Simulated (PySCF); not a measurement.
C3H9ClSi2, SMILES [SiH2](/C([SiH3])=C\C)Cl.

Coordinates come from a PBE0-D3(BJ)/def2-SVP optimisation. The structure was generated by enumeration; whether it is a known compound was not checked. The values are those of a single conformer.

Two levels are set side by side: PBE/def2-TZVP (PySCF) and M06-2X/def2-TZVP (PySCF). Same geometry, gas phase. Differences are taken from unrounded values.

```csv
quantity,M06-2X,PBE,PBE minus M06-2X
orbital gap (eV),8.65,4.61,-4.04
highest occupied level (eV),-9.01,-6.77,2.24
lowest empty level (eV),-0.36,-2.16,-1.80
dipole moment (D),2.04,1.99,-0.05
mean polarisability (bohr³),100.2,105.3,5.1
```

PBE's occupied levels lie high since its potential decays too fast outside the molecule; exact exchange lowers them and widens the gap. Loosely held outer electrons make PBE densities more polarisable. Differences between two approximate levels are no errors against the true value.

Rough cost on one machine, each run with all the roots and properties that it gave: M06-2X against PBE about 4 times.
